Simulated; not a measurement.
Trial structure: H10Si5, drawn as [SiH][SiH2][SiH]([SiH3])[SiH3].

```xyz
15

Si     2.0205    -0.8459     1.7412
Si    -1.7294    -1.3919    -0.1928
Si    -0.7516     2.0677     0.3534
Si    -0.3277     0.2234    -0.8285
Si     1.7695    -0.4308    -0.4389
H      3.4023    -1.2771     1.9988
H     -1.4450    -2.6129    -0.9607
H     -1.5393    -1.6565     1.2410
H     -3.1135    -0.9604    -0.4366
H     -2.1367     2.4959     0.1090
H     -0.5695     1.7751     1.7827
H      0.1783     3.1311    -0.0540
H     -0.5041     0.4995    -2.2616
H      2.6964     0.6354    -0.8459
H      2.0497    -1.6527    -1.2071
```
Charge 0, spin multiplicity 1.

Does this structure survive relaxation with PBE0/def2-TZVP, restricted, and what comes out?

After 12 energy evaluations the energy has fallen by 14.2 kcal/mol and the intended bonds are there. The end point (Cs): first-order saddle, 150i cm⁻¹. The lowest imaginary mode moves mainly H6, H15, H14. The symmetry of the start probably held the run here.
Followed downhill from there, the structure relaxes by a further 10.7 kcal/mol and now it rearranges. Newly counted as bonds: Si1–Si4 (3.99 → 2.38 Å), Si5–H13 (3.20 → 1.75 Å). The end point (C1): minimum.

Final geometry:
Bonds (Å): Si1–Si4 2.381, Si1–Si5 2.325, Si1–H6 1.529, Si2–Si4 2.341, Si2–H7 1.486, Si2–H8 1.486, Si2–H9 1.488, Si3–Si4 2.343, Si3–H10 1.487, Si3–H11 1.487, Si3–H12 1.487, Si4–Si5 2.462, Si4–H13 1.664, Si5–H13 1.751, Si5–H14 1.488, Si5–H15 1.487; angles (°): Si4–Si1–Si5 63.1, Si4–Si1–H6 85.6, Si5–Si1–H6 84.4, Si4–Si2–H7 108.1, Si4–Si2–H8 108.3, Si4–Si2–H9 112.3, H7–Si2–H8 109.5, H7–Si2–H9 109.7, H8–Si2–H9 108.9, Si4–Si3–H10 112.1, Si4–Si3–H11 108.1, Si4–Si3–H12 109.0, H10–Si3–H11 109.0, H10–Si3–H12 109.4, H11–Si3–H12 109.2, Si1–Si4–Si2 120.4, Si1–Si4–Si3 119.1, Si1–Si4–Si5 57.3, Si1–Si4–H13 102.6, Si2–Si4–Si3 116.6, Si2–Si4–Si5 115.6, Si2–Si4–H13 93.5, Si3–Si4–Si5 113.3, Si3–Si4–H13 93.6, Si5–Si4–H13 45.3, Si1–Si5–Si4 59.6, Si1–Si5–H13 102.0, Si1–Si5–H14 123.3, Si1–Si5–H15 126.2, Si4–Si5–H13 42.5, Si4–Si5–H14 111.1, Si4–Si5–H15 115.4, H13–Si5–H14 89.5, H13–Si5–H15 90.7, H14–Si5–H15 108.7, Si4–H13–Si5 92.3.

Another start of this set ends 45.2 kcal/mol lower at this level ([SiH2]1[SiH2][SiH2][SiH2][SiH2]1; C1). Bonds are judged by distance (1.2 times the sum of covalent radii, 1.32 for bridging hydrogen, 1.5 where pieces are held stiffly; atoms across a flat four-ring of two O, N, S or halogen bridges, and doubly bridged s-block atoms, are not joined).
